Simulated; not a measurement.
Reactions of CH3F2OV (`[CH3][V](=[O])([F])[F]`).

Computed with an electronic-structure code on PBE0-D4/def2-TZVP structures; ΔE is electronic, products minus reactants. CBS: MP2 limit from def2 TZ/QZ plus the TZ coupled-cluster correction, frozen cores. This one scheme is used for every species. DFT in def2-TZVPP. def2 core potentials past Kr. For Ga, Hf, V outer-core shells are correlated without core-valence functions, which leaves a few kJ/mol of doubt a bond. Scalar relativity is left out up to krypton. One conformer a species, not always the lowest.

```csv
reaction,LDA (SPW92) (kcal/mol),PBE-D4 (kcal/mol),CCSD(T)/CBS(def2) (kcal/mol)
`[CH3][V](=[O])([F])[F]` + HCl → `[O]=[V]([F])([F])[Cl]` + CH₄,-33.5,-34.1,-28.9
`[CH3][V](=[O])([F])[F]` + H₂O → `[O]=[V]([OH])([F])[F]` + CH₄,-32.6,-32.0,-26.8
`[CH3][V](=[O])([F])[F]` + H₂O → `[CH3][V](=[O])([OH])[F]` + H–F,8.2,9.3,7.6
`[CH3][V](=[O])([F])[F]` + NH₃ → `[CH3][V]([NH2])(=[O])[F]` + H–F,13.4,15.2,11.7
`[CH3][V](=[O])([F])[F]` + HCl → `[CH3][V](=[O])([F])[Cl]` + H–F,2.6,2.6,-0.2
`[CH3][V](=[O])([F])[F]` + CH₄ → `[CH3][V]([CH3])(=[O])[F]` + H–F,42.1,42.7,38.4
`[CH3][V](=[O])([F])[F]` + `[OH][Ga]([OH])[Cl]` → `[O]=[V]([F])([F])[Cl]` + `[CH3][Ga]([OH])[OH]`,-7.5,-6.4,-1.4
`[CH3][V](=[O])([F])[F]` + `[NH2][Hf]([NH2])([OH])[OH]` → `[CH3][V](=[O])([OH])[F]` + `[NH2][Hf]([NH2])([OH])[F]`,-4.9,-5.2,-4.7
`[CH3][V](=[O])([F])[F]` + H–F → `[O]=[V]([F])([F])[F]` + CH₄,-35.6,-36.3,-28.8
```

Largest T1 diagnostic: 0.032, for `[O]=[V]([OH])([F])[F]`, so its coupled-cluster energy is less sure.

Wall times of runs on species here (2 to 11 atoms): PBE-D4/def2-TZVPP single point (17 runs), 0.2 to 11 s each; PBE0-D4/def2-TZVPP single point (17 runs), 0.15 to 7.5 s each; CCSD(T)/def2-TZVPP single point (17 runs), 0.25 s to 13 min each; PBE0-D4/def2-TZVP vibrational analysis (17 runs), 0.8 s to 5.3 min each. They ran on 2 to 4 threads of various AMD EPYC, Arm Neoverse and Intel Xeon processors (where recorded). Some hosts were shared, and the program was a development build.
